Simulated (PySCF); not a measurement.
# Computed data sheet: Al(py)F3 (`[F][Al]([F])([F])<-[n]1ccccc1`)

Species: Al(py)F3, C₅H₅AlF₃N.
Cartesian coordinates in Å at the PBE0-D3(BJ)/def2-SVP level; atoms count from 1:
```xyz
15
C5H5AlF3N angstrom
Al    -0.0043    0.0133   -2.5343
N     -0.0007    0.0018   -0.5537
C      1.0243    0.5444    0.1167
C      1.0496    0.5688    1.5041
C     -0.0141    0.0003    2.2022
C     -1.0633   -0.5814    1.4934
C     -1.0183   -0.5671    0.1064
H      1.8322    0.9479   -0.4990
H      1.8952    1.0208    2.0245
H     -0.0219    0.0043    3.2948
H     -1.9062   -1.0485    2.0048
H     -1.7904   -1.0228   -0.5188
F      1.6478   -0.0254   -2.8055
F     -0.7453    1.4341   -2.9968
F     -0.9175   -1.3664   -2.7947
```

PBE0-D3(BJ)/def2-SVP geometry optimisation, gas phase (PySCF):

- Point group: Cs
- Rotational constants A, B, C: 2.126, 0.745, 0.656 GHz

**B3LYP/def2-SVPD ground state and vertical TDDFT (core frozen in the response) (PySCF)**

- Dipole moment: 8.67 D
- HOMO energy: -8.86 eV
- LUMO energy: -2.75 eV
- HOMO–LUMO gap: 6.11 eV
- Lowest singlet excitation: 5.46 eV (227 nm, f = 0.060)
- Strongest line among the 15 lowest singlet transitions: S13 at 7.38 eV (168 nm, f = 0.583)
- Lowest triplet excitation (Tamm–Dancoff): 4.28 eV
- Static isotropic polarisability: 81.3 au
- Electronic spatial extent ⟨r²⟩ about the centre of nuclear charge: 1701 bohr²

From B3LYP/pcSseg-1 (pcSseg-2 on Al) ground state and GIAO shieldings, non-relativistic (PySCF):

* 13C chemical shifts (computed TMS as zero) by class: 155.5 (C3/C7), 148.3 (C5), 131.3 (C4/C6) ppm
* 1H chemical shifts (computed TMS as zero) by class: 8.93 (H8/H12), 8.02 (H10), 7.57 (H9/H11) ppm
* Isotropic shieldings of nuclei other than C and H, by class: -19 (N2), 375 (F13/F14/F15), 507 (Al1) ppm

From delta-SCF UKS SCAN, pcX-2 on the ionised atom, pcseg-1 elsewhere, spin-free X2C (PySCF):

* Core binding energies: C1s 292.0 (C4/C6), C1s 292.3 (C5), C1s 292.8 (C3/C7), N1s 406.9 (N2), F1s 691.0 (F13/F14/F15), Al1s 1567.5 (Al1) eV

Monoisotopic mass from the formula: 163.0189 u.

The polarisability is 12.04 Å³ as a volume (1 au = 0.148185 Å³), or 0.99 au for each of the 82 electrons. No computed singlet falls in the visible range (750 to 380 nm, 1.65 to 3.26 eV); S1 lies 2.20 eV above its blue end. With B = h/(8π²I), that is 505.379 GHz u Å² over I, the principal moments of inertia are 237.8, 678.1 and 769.9 u Å² (most abundant isotopes). The dipole matches unit charges of opposite sign 1.81 Å apart (1 e·Å = 4.8032 D). The largest Löwdin shares of the LUMO are 0.25 on C5, 0.22 on N2, 0.13 on C3 and 0.13 on C7. A dipole of 8.67 D is allowed in Cs, and pure rotational transitions are dipole-allowed. The principal polarisabilities are 55.0, 89.5 and 99.3 au; their mean is the isotropic value.

 NMR classes are plain means over equivalent atoms (diastereotopic ones count apart unless rotation or inversion swaps them), as if these changed places fast; in this geometry the members of some classes differ.

One conformer stands for the species.

Cost: 4 timed runs behind this (inputs of 15 atoms) needed 34 s to 3 min of wall time each, on one thread of Arm Neoverse V1. Of these: B3LYP/pcSseg-1 Al:pcSseg-2 NMR shielding, 34 s; TDDFT B3LYP/def2-SVPD, 82 s; PBE0-D3(BJ)/def2-SVP geometry optimisation, 3 min. The times give a sense of scale, and aren't a controlled comparison. The hosts were shared with other jobs, which can slow a run.
